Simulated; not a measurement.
The numbers below are computed, except where a source is named.
Rn II, configuration [Hg] 6p5 (the NIST ground configuration). Level of theory: Dirac Kohn-Sham, PBEsol, spin-unpolarised, spherical densities, finite nucleus; open shells fill j = l - 1/2 first; Fermi nuclear charge, rms radius 5.6915 fm (a radial shooting solver on a logarithmic mesh with Libxc functionals).

Normalised radial functions P(r) = r R(r) (large component), r in bohr:

```
   r/bohr * 5p3/2 (the largest magnitude, 1.26, reaches the edge; | marks zero)
 0.002498                             *
 0.004037                             |*
 0.006576                             |*
  0.01071                             |  *
  0.01731                             |    *
   0.0282                             |      *
  0.04595                             |     *
  0.07425                           * |
    0.121                   *         |
   0.1955                             |*
   0.3185                             |              *
   0.5188                     *       |
   0.8384  *                          |
    1.366                 *           |
    2.225                            *|
    3.596                             *
    5.858                             *
    9.466                             *
    15.42                             *
```

5p3/2: eigenvalue -127.94 eV, 3 radial nodes at r = 0.0679, 0.193, 0.463 bohr, <r> = 0.896 bohr, 90 % of the charge inside 1.28 bohr.

The calculation behind this needed 0.2 s of wall time on one thread (processor not recorded).
